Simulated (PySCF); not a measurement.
C5H11ClO.
Cartesian coordinates in Å at the GFN2-xTB level; atoms count from 1:
```
atom  x, y, z in Å
C1    -1.357   -1.169    0.971
C2    -1.012    0.034    0.092
C3    -1.894    1.231    0.432
O4     0.331    0.464    0.271
C5     1.311   -0.375   -0.286
C6     2.615    0.411   -0.295
Cl7    3.908   -0.561   -1.024
H8    -0.757   -2.035    0.704
H9    -1.175   -0.924    2.014
H10   -2.406   -1.425    0.845
H11   -1.158   -0.242   -0.967
H12   -1.638    2.074   -0.204
H13   -1.734    1.518    1.467
H14   -2.941    0.978    0.286
H15    1.035   -0.660   -1.313
H16    1.439   -1.294    0.304
H17    2.916    0.660    0.722
H18    2.508    1.322   -0.882
```

The calculation used PySCF 2.14.0, density-fitted response routines, TDDFT CAM-B3LYP/def2-SVPD, vertical, gas phase, core orbitals frozen in the response.

Transition dipole moments from the ground state, in atomic units and in the frame of the coordinates above (overall signs are arbitrary), for the states with f of 0.002 or more among the lowest 7:

```tsv
state	E (hartree)	μx	μy	μz
S1	0.2698	0.184	0.097	0.142
S2	0.2776	0.000	-0.069	0.081
S3	0.2802	-0.070	-0.092	0.024
S4	0.2986	-0.060	-0.035	-0.218
S5	0.3000	-0.006	-0.114	-0.333
S6	0.3031	-0.254	-0.063	-0.131
S7	0.3066	-0.127	-0.230	0.287
```

(1) What oscillator strength does each state have?

(2) Which bond between heavy atoms lies closest to the direction of the S7 transition dipole?

(3) What angle do the transition dipoles of S1 and S6 make?

(4) How is the summed strength of these states shared among x, y and z?

(5) What peak molar absorption coefficient would the strongest computed level give as a lone Gaussian band 0.4 eV wide at half height?

Results:

(1) f = (2/3) ΔE |μ|² with ΔE in hartree (27.2114 eV).

| state | \|μ\|² (au) | \|μ\| (D) | f |
| --- | --- | --- | --- |
| S1 | 0.063 | 0.64 | 0.011 |
| S2 | 0.011 | 0.27 | 0.002 |
| S3 | 0.014 | 0.30 | 0.003 |
| S4 | 0.052 | 0.58 | 0.010 |
| S5 | 0.124 | 0.89 | 0.025 |
| S6 | 0.086 | 0.74 | 0.017 |
| S7 | 0.151 | 0.99 | 0.031 |

(2) C1–C2, at 16° from it; next C5–C6 at 54°.

(3) |cos θ| = |μa·μb| / (|μa| |μb|) = 0.97, so θ ≈ 14° (taken between 0 and 90°, since the signs are arbitrary).

(4) (2/3) Σ ΔE μα² gives 0.024 for x, 0.019 for y and 0.057 for z, 0.100 in all.

(5) ε(max) = 2.175×10⁸ f / FWHM, with the width in cm⁻¹. S7: 2.175×10⁸ × 0.0309 / 3226 ≈ 2100 L mol⁻¹ cm⁻¹.

One conformer stands for the species.

Without π bonds the low states may be Rydberg-like; a valence basis with one diffuse set may place them up to an eV too high.

Run time: the TDDFT CAM-B3LYP/def2-SVPD run behind this (18 atoms in its input) took 66 s on one thread (processor not recorded).
